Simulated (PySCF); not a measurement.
The PySCF input:
```python
from pyscf import gto, scf, dft

mol = gto.M(
    atom='''
Si    2.098800   -0.873000    0.892900
Si    1.094900    1.112000    0.257600
Si   -0.717300    0.797700   -1.162400
Si   -2.374600   -0.521200   -0.232300
H     3.280500   -0.736400    1.746500
H     1.154600   -1.721800    1.625400
H     2.525300   -1.643100   -0.279300
H     2.093500    2.032300   -0.310600
H     0.632100    1.835000    1.455500
H    -0.234300    0.176000   -2.408200
H    -1.281500    2.072900   -1.634200
H    -2.842000    0.042300    1.037700
H    -3.566900   -0.711800   -1.060400
H    -1.863200   -1.860900    0.071800
''',
    basis='6-31g*',
    charge=0,
    spin=2,
    verbose=4,
)

mf = dft.UKS(mol)
mf.xc = 'blyp'
mf.disp = 'd3zero'
mf = mf.density_fit(auxbasis='def2-universal-jkfit')
mf.kernel()
```

Problem. What does this run give for the number of basis functions, total energy, Mulliken (on the basis functions themselves) charges in atom order?

Solution. 
```json
{
 "number_of_basis_functions": "92",
 "total_energy": "-1163.6259 Eh",
 "Mulliken (on the basis functions themselves) charges in atom order": "Si1 0.09, Si2 0.00, Si3 0.00, Si4 0.09, H5 -0.02, H6 -0.02, H7 -0.03, H8 -0.02, H9 -0.01, H10 -0.01, H11 -0.02, H12 -0.03, H13 -0.02, H14 -0.02"
}
```

These values belong to the triplet set by `spin=2`, an excited state of tetrasilane, whose ground state is a closed-shell singlet.
